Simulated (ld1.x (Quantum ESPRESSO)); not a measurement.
**Logarithmic derivatives: Se (Z = 34), ultrasoft**

selenium (Se), ultrasoft, made with ld1.x (Quantum ESPRESSO) 7.5 (PBEsol, scalar-relativistic). Core [Ar], reference 3d10 4s1.5 4p4.5. Waves: 4s (bound): rcut 1.35, rcutus 1.70 bohr; 4s channel at -0.55 Ry: rcut 1.35, rcutus 1.70 bohr; 4p (bound): rcut 1.65, rcutus 2.10 bohr; 4p channel at 2.55 Ry: rcut 1.65, rcutus 2.10 bohr; 3d (bound): rcut 0.90, rcutus 1.05 bohr; 3d channel at -3.45 Ry: rcut 0.90, rcutus 1.05 bohr. Local part: all-electron potential smoothed inside 1.45 bohr (lloc = -1). Core correction: Bessel-smoothed model core, default radius (core density twice the valence density). Augmentation charge: PSQ, radius 0.95 bohr.

The phase is arctan(r·u′/u) with u = r·R(r), unwrapped; energies in Ry, scanned from -6 to 5 Ry. A pole is an energy at which the radial function vanishes at the test radius. The pseudo phase is shifted by a multiple of π to meet the all-electron one at the reference energy, and phase errors are pseudo minus all-electron; the curves can meet again beyond the range given. Levels narrower than the energy grid can be missing from the lists of poles.

```tsv
channel	radius (bohr)	reference energy (Ry)	poles, all-electron	poles, pseudo	unbroken range about the reference energy with phases within 0.05 rad	phase error 1 Ry above the reference energy (rad)
s	2.29	-1.30	-0.19	-0.19	below 3.6	-0.000
p	2.29	-0.50	1.20	1.20	below 4.9	-0.000
d	2.29	-3.96	-3.95, 3.60	-3.95, 3.62	the whole range	-0.000
```

Phases in the p channel:

| E (Ry) | all-electron | pseudo |
| --- | --- | --- |
| -6.00 | 1.376 | 1.376 |
| -5.74 | 1.371 | 1.370 |
| -5.48 | 1.365 | 1.364 |
| -5.22 | 1.358 | 1.358 |
| -4.96 | 1.351 | 1.351 |
| -4.70 | 1.343 | 1.343 |
| -4.44 | 1.335 | 1.334 |
| -4.18 | 1.325 | 1.324 |
| -3.92 | 1.313 | 1.313 |
| -3.66 | 1.300 | 1.300 |
| -3.40 | 1.285 | 1.284 |
| -3.14 | 1.267 | 1.266 |
| -2.88 | 1.245 | 1.245 |
| -2.62 | 1.218 | 1.218 |
| -2.36 | 1.184 | 1.183 |
| -2.10 | 1.138 | 1.137 |
| -1.84 | 1.074 | 1.074 |
| -1.58 | 0.980 | 0.979 |
| -1.32 | 0.827 | 0.826 |
| -1.06 | 0.553 | 0.552 |
| -0.80 | 0.059 | 0.059 |
| -0.54 | -0.559 | -0.559 |
| -0.28 | -0.984 | -0.984 |
| -0.02 | -1.216 | -1.216 |
| 0.24 | -1.350 | -1.350 |
| 0.50 | -1.437 | -1.437 |
| 0.76 | -1.498 | -1.498 |
| 1.02 | -1.544 | -1.545 |
| 1.28 | -1.582 | -1.582 |
| 1.54 | -1.614 | -1.614 |
| 1.80 | -1.643 | -1.643 |
| 2.06 | -1.670 | -1.670 |
| 2.32 | -1.696 | -1.696 |
| 2.58 | -1.722 | -1.722 |
| 2.84 | -1.750 | -1.750 |
| 3.10 | -1.781 | -1.781 |
| 3.36 | -1.816 | -1.816 |
| 3.62 | -1.857 | -1.858 |
| 3.88 | -1.908 | -1.911 |
| 4.14 | -1.974 | -1.980 |
| 4.40 | -2.065 | -2.076 |
| 4.66 | -2.197 | -2.222 |
| 4.92 | -2.401 | -2.455 |

The calculation behind this needed 0.94 s (wall time) on one thread (processor not recorded).
